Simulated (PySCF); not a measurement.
C3H2O, SMILES C=C=C=O.

Geometry optimised at r2SCAN-D4/def2-SVP.

Two levels are set side by side: TDDFT-PBE/def2-SVPD (PySCF) and TDDFT-B3LYP/def2-SVPD (PySCF). Vertical, same geometry. The lowest singlet is HOMO→LUMO 100 % with PBE and HOMO→LUMO 100 % with the other functional; states are paired by order. Differences are taken from unrounded values.

```json
[
 {"quantity": "lowest singlet excitation (eV)", "TDDFT-PBE": "2.02"},
 {"quantity": "lowest triplet excitation (TDA) (eV)", "TDDFT-PBE": "1.63"},
 {"quantity": "first bright state (f over 0.05) (eV)", "TDDFT-PBE": "5.89"},
 {"quantity": "its oscillator strength", "TDDFT-PBE": "0.12"}
]
```

These are the TDDFT-PBE values. What does TDDFT-B3LYP give? (Estimate from the structure and the level; the computed values follow.)


```csv
quantity,TDDFT-B3LYP,TDDFT-PBE minus TDDFT-B3LYP
lowest singlet excitation (eV),2.07,-0.05
lowest triplet excitation (TDA) (eV),1.72,-0.09
first bright state (f over 0.05) (eV),5.36,0.53
its oscillator strength,0.05,0.07
```

Rough cost on one machine, each run with all the roots and properties that it gave: TDDFT-B3LYP against TDDFT-PBE about 3 times.
